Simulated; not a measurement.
Geometry (Å), basis cc-pV(Q+d)Z:
```xyz
3

O      0.00000     0.00000    -1.03557
Si     0.00000     0.00000     0.45356
H      0.00000     0.00000     1.93467
```

Output of a run of the program:

```
WARN dft: RAYON_NUM_THREADS=1 ignored (pool sized by the plan → 1); use --threads N
Functional definition: PBE
integrals: 0.14 GiB planned
913 factors; integrals over basis functions are off by at most 1.2e-3 eV
mean field: 0.52 GiB planned
mean field evaluation 1: about -9896.7091 eV, gradient 1.3e2 eV
mean field evaluation 2: about -9896.7065 eV, gradient 1.3e2 eV
mean field evaluation 4: about -9912.0054 eV, gradient 6.9e1 eV
mean field evaluation 8: about -9925.8150 eV, gradient 1.1e0 eV
mean field evaluation 16: about -9925.8168 eV, gradient 1.2e-5 eV
mean field evaluation 32: about -9849.2632 eV, gradient 5.1e1 eV
mean field -9925.81680999 eV, -364.7670398069 hartree, gradient 7.2e-7 eV, S^2 0.000000; 0 other end points of the search recorded, 0 dependent functions left out
6 core orbitals not correlated
reference -9905.64167969 eV, -364.0256174434 hartree; 5, 5 occupied and 138, 138 virtual orbitals, 913 factors
Total energy: -9921.58626428 eV, -364.6115701197 hartree
```

Q: Write an input that produces this run.

A: One answer among several that fit: 
```yaml
crystal:
  periodic: [false, false, false]
  atoms:
    - {symbol: O, position_ang: [-0.00000000, -0.00000000, -1.03556991]}
    - {symbol: Si, position_ang: [0.00000000, 0.00000000, 0.45356387]}
    - {symbol: H, position_ang: [0.00000000, 0.00000000, 1.93466511]}
basis:
  gaussian:
    orbitals: cc-pV_Q+d_Z.json
hamiltonian:
  xc: pbe
total_charge: 1
magnetization: {spin_polarized: false}
correlation: {method: rpa, electrons: outside_noble_gas}
``` A basis named .json is the Basis Set Exchange file of that set.

Keys are those of the program.
